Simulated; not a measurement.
Isoelectronic series with 12 electrons, each ion in its NIST ground configuration. Calculated with a radial shooting solver on a logarithmic mesh with Libxc functionals: scalar-relativistic Kohn-Sham, PBE, spin-polarised, spherical densities, point nucleus. Total energies (hartree) and mean radii <r> (bohr):

ion    configuration  E (hartree)      3s       2p       2s
Yb58+       [Ne] 3s2  -10237.6549  0.1968  0.07283  0.08212
Ta61+       [Ne] 3s2  -11234.8533  0.1866  0.06933  0.07784
Os64+       [Ne] 3s2  -12289.4233  0.1773  0.06612  0.07386
Au67+       [Ne] 3s2  -13403.8273  0.1686  0.06316  0.07017
Pb70+       [Ne] 3s2  -14580.8403  0.1605  0.06041  0.06671
At73+       [Ne] 3s2  -15823.6052  0.1530  0.05786  0.06347
Ra76+       [Ne] 3s2  -17135.7034  0.1459  0.05548  0.06042
Pa79+       [Ne] 3s2  -18521.2450  0.1393  0.05326  0.05753
Pu82+       [Ne] 3s2  -19984.9848  0.1330  0.05118  0.05478
Bk85+       [Ne] 3s2  -21532.4762  0.1271  0.04922  0.05217
Fm88+       [Ne] 3s2  -23170.2756  0.1214  0.04737  0.04967
Lr91+       [Ne] 3s2  -24906.2247  0.1160  0.04564  0.04727
Sg94+       [Ne] 3s2  -26749.8446  0.1108  0.04399  0.04495
Mt97+       [Ne] 3s2  -28712.9059  0.1058  0.04243  0.04271

Timing: 14 timed runs behind this took 0.13 to 0.14 s of wall time each (median 0.13 s), on one thread (processor not recorded).
